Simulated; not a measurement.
Values are calculated unless marked as measured or tabulated.
Fm+, configuration [Rn] 5f12 7s1 (the NIST ground configuration). Code: a radial shooting solver on a logarithmic mesh with Libxc functionals. Model: Dirac Kohn-Sham, PBE, spin-unpolarised, spherical densities, point nucleus; open shells fill j = l - 1/2 first.

Radial electron density D(r) = 4 pi r^2 rho(r):

r (bohr),D(r) (e/bohr)
0.0009488,35.35
0.001105,42.16
0.001296,50.45
0.001521,59.98
0.001785,70.74
0.002095,82.66
0.002458,95.56
0.002885,109.1
0.003385,122.8
0.003973,135.8
0.004625,146.9
0.005428,156.1
0.006369,162.0
0.007474,163.8
0.008771,161.6
0.01029,155.9
0.01208,148.8
0.01418,142.9
0.01663,141.5
0.01937,146.5
0.02273,158.8
0.02667,175.5
0.0313,190.8
0.03673,197.6
0.0431,192.1
0.05058,177.5
0.05935,163.7
0.06965,162.3
0.08108,174.8
0.09515,191.7
0.1117,193.9
0.131,173.0
0.1538,142.6
0.1805,127.2
0.2118,134.9
0.2485,146.3
0.2916,136.4
0.3395,105.8
0.3984,72.14
0.4675,54.86
0.5487,51.76
0.6439,49.76
0.7556,42.45
0.8867,32.66
1.041,24.31
1.221,18.04
1.422,13.13
1.668,8.643
1.958,5.109
2.297,2.755
2.696,1.435
3.164,0.7744
3.713,0.4381
4.357,0.2394
5.113,0.1142
5.952,0.04635
6.985,0.01365
8.197,0.002866
9.619,0.0004076

D(r) has 4 maxima, at r = 0.00741, 0.0370, 0.105, 0.255 bohr, and minima at 0.0160, 0.0653, 0.183 bohr, inside which lie 2.13, 10.78, 30.26 electrons.

Run time: the calculation behind this took 0.2 s of wall time on one thread (processor not recorded).
